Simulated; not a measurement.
Program: an electronic-structure code. Geometries: PBE0-D4/def2-TZVP. ΔE: electronic, gas phase. CBS: MP2 limit from def2 TZ/QZ plus the TZ coupled-cluster correction, frozen cores. This one scheme is used for every species. Scalar relativity is left out up to krypton. One conformer a species, not always the lowest.

Reaction (ligand exchange at a Zn–C bond): `N=C1O[CH]1[Zn][F]` + `[SiH3]N[SiH3]` → `[F][Zn][N]([SiH3])[SiH3]` + `N=C1CO1`

`N=C1O[CH]1[Zn][F]`:

Cartesian coordinates in Å:
```
N -1.946 0.683 -0.005
C -0.930 0.012 0.248
O -0.238 -0.519 1.261
C 0.249 -0.683 -0.171
Zn 1.873 0.235 -0.624
F 3.356 1.056 -1.034
H -2.459 0.920 0.843
H 0.096 -1.704 -0.517
```

`[SiH3]N[SiH3]`:

```xyz
10

Si    0.150    0.272    1.530
N    -0.426    0.461   -0.086
Si    0.004   -0.429   -1.501
H     1.303   -0.660    1.484
H    -0.886   -0.284    2.445
H     0.579    1.580    2.097
H    -1.155    1.149   -0.210
H     1.176   -1.272   -1.156
H     0.354    0.489   -2.620
H    -1.099   -1.307   -1.982
```

`[F][Zn][N]([SiH3])[SiH3]`:

Cartesian coordinates in Å:
```
F 2.026 -2.726 1.678
Zn 1.095 -1.474 0.907
N 0.126 -0.169 0.104
Si 0.810 0.635 -1.263
Si -1.434 0.204 0.746
H -0.028 0.461 -2.481
H 0.963 2.097 -1.022
H 2.157 0.052 -1.523
H -1.685 -0.686 1.915
H -2.510 -0.015 -0.260
H -1.518 1.620 1.199
```

`N=C1CO1`:

```xyz
7

N    -1.462    0.813   -0.371
C    -0.457    0.262    0.114
C     0.796   -0.443    0.183
O     0.010    0.044    1.339
H    -1.443    0.765   -1.386
H     1.733    0.083    0.031
H     0.824   -1.524    0.090
```

```
                   species  CCSD/def2-SVP energy (Eh)
       `N=C1O[CH]1[Zn][F]`                -2083.99668
           `[SiH3]N[SiH3]`                 -636.63187
`[F][Zn][N]([SiH3])[SiH3]`                -2513.46385
                 `N=C1CO1`                 -207.18370
```

Problem. Work out ΔE.

Solution. ΔE = (-2513.46385) + (-207.18370) − (-2083.99668) − (-636.63187) = -0.01900 Eh = -49.9 kJ/mol. CCSD(T)/CBS gives -45.4 kJ/mol.

Largest T1 diagnostic among the species: 0.017.

From PBE to PBE0 (25 % exact exchange), in def2-TZVPP and without D4, ΔE moves by −6.6 kJ/mol. The D4 term adds −4.4 kJ/mol with B3LYP and −2.4 kJ/mol with PBE0; it sums over pairs of atoms, weighted by their polarisabilities, and B3LYP, whose exchange is more repulsive, gets the larger term. Leaving LDA and LC-ωPBE aside and taking each functional with its dispersion term where it has one, the values, not all of them listed here, spread over 13.2 kJ/mol, from BHLYP-D4 to BLYP-D4. LDA lies −3.2 kJ/mol from PBE without D4.

B3LYP here is the variant with VWN-RPA as its local correlation; programs differ in this.

Wall times of runs on species here (7 to 11 atoms): BLYP-D4/def2-TZVPP single point (4 runs), 1.7 to 3.5 s each; LC-wPBE/def2-TZVPP single point (4 runs), 2.5 to 4.3 s each; PBE0-D4/def2-TZVPP single point (4 runs), 2.8 to 4.3 s each; BHLYP-D4/def2-TZVPP single point (4 runs), 2.7 to 6 s each; PBE0-D4/def2-TZVP relaxation (4 runs), 21 to 63 s each; PBE0-D4/def2-TZVP vibrational analysis (4 runs), 1.8 to 2.8 min each. They ran on 2 to 4 threads of various Arm Neoverse and Intel Xeon processors (where recorded). Some hosts were shared, and the program was a development build.
